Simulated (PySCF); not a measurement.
Nitrogen placed at different ring positions: biphenyl 2N. Isolated molecules, 0 K electronic values unless said otherwise. One relaxed conformer stands for each flexible species; it need not be the lowest. Strings in code marks are SMILES.

The HOMO–LUMO gap from two functionals at the same geometries (B3LYP-D3(BJ)/def2-SVP), both in PySCF: PBE-D3(BJ)/def2-TZVP and TPSSh-D3(BJ)/def2-TZVP. 

```csv
species,PBE-D3(BJ)/def2-TZVP (eV)
`c1ccc(-c2ccccc2)cc1` (C–C–C–C torsion 37°),3.87
`c1cnccc1-c1ncccc1` (N–C–C–C torsion 1°),3.17
`c1cc(-c2ccncc2)ccn1` (C–C–C–C torsion 34°),3.34
`c1cncc(-c2cccnc2)c1` (C–C–C–C torsion 37°),3.50
`c1ccc(-c2cncnc2)cc1` (C–C–C–C torsion 37°),3.41
`n1c(-c2ccccc2)nccc1` (C–C–C–N torsion 180°),3.27
```

Q: What does TPSSh-D3(BJ)/def2-TZVP give for each?

A: 
- `c1ccc(-c2ccccc2)cc1` (C–C–C–C torsion 37°): 4.66
- `c1cnccc1-c1ncccc1` (N–C–C–C torsion 1°): 4.37
- `c1cc(-c2ccncc2)ccn1` (C–C–C–C torsion 34°): 4.53
- `c1cncc(-c2cccnc2)c1` (C–C–C–C torsion 37°): 4.65
- `c1ccc(-c2cncnc2)cc1` (C–C–C–C torsion 37°): 4.54
- `n1c(-c2ccccc2)nccc1` (C–C–C–N torsion 180°): 4.38
Over these rows, drawn at random from the members with no instability flagged (it was tested for open shells, ions and some series alone), PBE minus TPSSh-D3(BJ): mean -1.09 eV, from -1.19 eV to -0.79 eV.
